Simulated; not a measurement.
Values are calculated unless marked as measured or tabulated.
Fe, 26 electrons, occupied as [Ar] 3d6 4s2. Code: a radial shooting solver on a logarithmic mesh with Libxc functionals. Model: scalar-relativistic Kohn-Sham, r2SCAN, spin-polarised, spherical densities, finite nucleus; open shells are filled with parallel spins first; meta-GGA in the generalised Kohn-Sham scheme; Fermi nuclear charge, rms radius 3.7377 fm.

Local quantities along the radius. ELF = 1/(1 + alpha^2) is the electron localisation function; alpha = (tau - tau_W)/tau_unif compares the Pauli kinetic energy density with that of the uniform gas (summed over spins). tau is taken from the large components.

r (bohr),ELF,alpha
0.002901,1.000,0.01645
0.003808,1.000,0.01718
0.005038,1.000,0.01846
0.006613,1.000,0.02045
0.008681,0.999,0.02355
0.01139,0.999,0.02850
0.01496,0.999,0.03675
0.01979,0.997,0.05202
0.02597,0.993,0.08108
0.03409,0.980,0.1438
0.04475,0.920,0.2941
0.05874,0.693,0.6650
0.07772,0.349,1.366
0.102,0.293,1.552
0.1339,0.537,0.9290
0.1758,0.780,0.5316
0.2307,0.820,0.4684
0.3052,0.556,0.8941
0.4006,0.173,2.185
0.5259,0.396,1.235
0.6903,0.755,0.5704
0.906,0.770,0.5465
1.189,0.575,0.8606
1.574,0.253,1.717
2.065,0.195,2.032
2.711,0.435,1.139
3.558,0.715,0.6320
4.671,0.812,0.4817
6.18,0.733,0.6042
8.112,0.335,1.409
10.65,0.019,7.197

On this mesh the ELF has minima near r = 0.089, 0.40, 1.8 bohr, which separate the shells, and maxima near 0.20 (0.82), 0.79 (0.79), 4.7 (0.81).

Self-consistent cycle (total energy in hartree, residual of the potential): 1: -1272.447437, 3e+00; 2: -1272.643173, 2e+00; 3: -1272.807983, 1e-01; 4: -1272.809031, 9e-02; 5: -1272.809774, 8e-02; 6: -1272.811779, 1e-03; 7: -1272.811782, 2e-03; 8: -1272.811783, 4e-04; 9: -1272.811784, 1e-04; 10: -1272.811784, 1e-04; 11: -1272.811784, 5e-05; 12: -1272.811784, 3e-05; 13: -1272.811784, 4e-06; 14: -1272.811784, 2e-06.

Timing: the calculation behind this took 0.27 s of wall time on one thread (processor not recorded).
